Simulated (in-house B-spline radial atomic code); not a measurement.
Radial electron density of Mt V (Mt4+), [Rn] 5f14 6d5. Method: scalar-relativistic (X2C) PBEsol, spin-polarised, spherical fractional occupations, Fermi nucleus of rms radius 6.01962 fm. Calculated with a radial B-spline atomic code at the basis-set limit.

One-electron X2C: radii and densities carry no picture-change correction, so inner-shell <1/r> comes out high (for 1s by about 2 % at Z = 33, 5 % at 54, 10 % at 75, 30 % at 118) and <r> low.

Columns: r (bohr), 4πr²n(r) (electrons per bohr), bar.

```
0.000183    20.59 ####
0.000229    26.32 #####
0.000285    32.98 ######
0.000356    41.01 ########
0.000444    50.42 ##########
0.000554    61.45 ############
0.000691    74.18 ##############
0.000862    88.68 #################
 0.00107    104.5 ####################
 0.00134    122.2 ########################
 0.00167    140.3 ###########################
 0.00209    158.4 ###############################
  0.0026    174.1 ##################################
 0.00325    186.4 ####################################
 0.00405    192.8 #####################################
 0.00505    191.8 #####################################
  0.0063    182.8 ####################################
 0.00786    167.8 #################################
  0.0098    151.9 ##############################
  0.0122    143.1 ############################
  0.0152    149.1 #############################
   0.019    172.7 ##################################
  0.0237    204.8 ########################################
  0.0296    226.3 ############################################
  0.0369      220 ###########################################
   0.046    192.4 #####################################
  0.0574      176 ##################################
  0.0716    195.4 ######################################
  0.0893    223.1 ###########################################
   0.111    208.4 #########################################
   0.139      162 ###############################
   0.173    152.5 ##############################
   0.216    172.6 ##################################
    0.27    148.5 #############################
   0.336    91.73 ##################
    0.42    67.85 #############
   0.523    69.79 ##############
   0.653    58.26 ###########
   0.814    38.88 ########
    1.02    25.08 #####
    1.27       16 ###
    1.58    8.851 ##
    1.97    3.967 #
    2.46    1.354 
    3.07   0.3184 
    3.82   0.0465 
    4.77 0.003279 
    5.95 9.777e-05
```

On this grid the curve has 5 maxima, near 0.00405, 0.0296, 0.0893, 0.216, 0.523 bohr.

The 6d up radial function P(r) = rR(r), positive near the nucleus:

| r (bohr) | P |
| --- | --- |
| 0.00405 | 0.001051 |
| 0.0063 | 0.003113 |
| 0.0098 | 0.009001 |
| 0.0152 | 0.02456 |
| 0.0237 | 0.06173 |
| 0.0369 | 0.1314 |
| 0.0574 | 0.2087 |
| 0.0893 | 0.1748 |
| 0.139 | -0.08949 |
| 0.216 | -0.291 |
| 0.336 | 0.08151 |
| 0.523 | 0.4298 |
| 0.814 | -0.1522 |
| 1.27 | -0.8337 |
| 1.97 | -0.7312 |
| 3.07 | -0.2462 |
| 4.77 | -0.02558 |

A run of the calculation behind this took 0.24 s of wall time on one thread (processor not recorded).
